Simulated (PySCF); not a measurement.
**One change at a time: excitation energies**

The calculation used TDDFT B3LYP/def2-SVPD, vertical, gas phase, core orbitals frozen in the response, def2 core potentials past Kr (PySCF). Geometries: PBE0-D3(BJ)/def2-SVP; one conformer of each isolated species. Triplets are in the Tamm–Dancoff approximation. Atoms past krypton carry core potentials; spin–orbit coupling is left out.

Parent: `C[CH2][In](<-[NH3])([CH2]C)[CH2]C` (In(NH3)Et3), with lowest singlet excitation energy 4.37 eV, S1–T1 gap 0.08 eV, HOMO–LUMO gap 5.09 eV, LUMO energy -0.71 eV, mean static polarisability 128.3 au. Its spectrum: 284 nm (f 0.010 summed over 2 states); 241 nm (f 0.088 summed over 2 states); 218 nm (f 0.000); 216 nm (f 0.034 summed over 2 states); 216 nm (f 0.003).

Shifts from the parent:

| change | SMILES | Δ S1 (eV) | Δ S1−T1 (eV) | Δ gap (eV) | Δ LUMO (eV) | Δ α (au) |
| --- | --- | --- | --- | --- | --- | --- |
| donor: NH3 to CNMe | C[CH2][In](<-[C-]#[N+]C)([CH2]C)[CH2]C | -0.39 | +0.02 | -0.31 | -0.14 | +22.0 |
| donor: NH3 to H2O | C[CH2][In](<-[OH2])([CH2]C)[CH2]C | -0.12 | 0.00 | -0.09 | -0.25 | -4.1 |
| donor: NH3 to PH3 | C[CH2][In](<-[PH3])([CH2]C)[CH2]C | +0.47 | +0.11 | +0.46 | +0.30 | +18.2 |
| donor: NH3 to SMe2 | C[CH2][In]([CH2]C)([CH2]C)<-[S](C)C | +0.51 | +0.18 | +0.53 | +0.46 | +35.2 |

Predict the same shifts for this change: donor: NH3 to NH2Me (`C[CH2][In]([CH2]C)([CH2]C)<-[NH2]C`).

Δ lowest singlet excitation energy +0.20 eV, Δ S1–T1 gap +0.02 eV, Δ HOMO–LUMO gap +0.19 eV, Δ LUMO energy +0.24 eV, Δ mean static polarisability +11.2 au. Spectrum: 271 nm (f 0.008); 266 nm (f 0.009); 247 nm (f 0.025); 243 nm (f 0.038); 224 nm (f 0.001). S1 falls most with donor: NH3 to CNMe (-0.39 eV), and it rises most with donor: NH3 to SMe2 (+0.51 eV). S1 is simply the lowest singlet of each species and needn't be the same kind of state throughout. Over these 5 changes the shifts of S1 and of the HOMO–LUMO gap correlate with r = 1.00.

Lowest levels of each derivative:
- `C[CH2][In](<-[C-]#[N+]C)([CH2]C)[CH2]C`: 3.99 eV (f 0.000); 4.01 eV (f 0.017 summed over 2 states); 4.12 eV (f 0.055)
- `C[CH2][In](<-[OH2])([CH2]C)[CH2]C`: 4.25 eV (f 0.002); 4.27 eV (f 0.004); 4.99 eV (f 0.048)
- `C[CH2][In](<-[PH3])([CH2]C)[CH2]C`: 4.84 eV (f 0.001); 4.86 eV (f 0.001); 4.94 eV (f 0.017)
- `C[CH2][In]([CH2]C)([CH2]C)<-[NH2]C`: 4.57 eV (f 0.008); 4.65 eV (f 0.009); 5.03 eV (f 0.025)
- `C[CH2][In]([CH2]C)([CH2]C)<-[S](C)C`: 4.88 eV (f 0.019); 4.94 eV (f 0.033); 5.01 eV (f 0.011)

Cost: 6 timed runs behind this (TDDFT B3LYP/def2-SVPD; inputs of 25 to 31 atoms) took 80 s to 4.2 min of wall time each (median 2.7 min), on 1 to 2 threads of various AMD EPYC, Arm Neoverse and Intel Xeon processors. The hosts were shared with other jobs, which can slow a run.
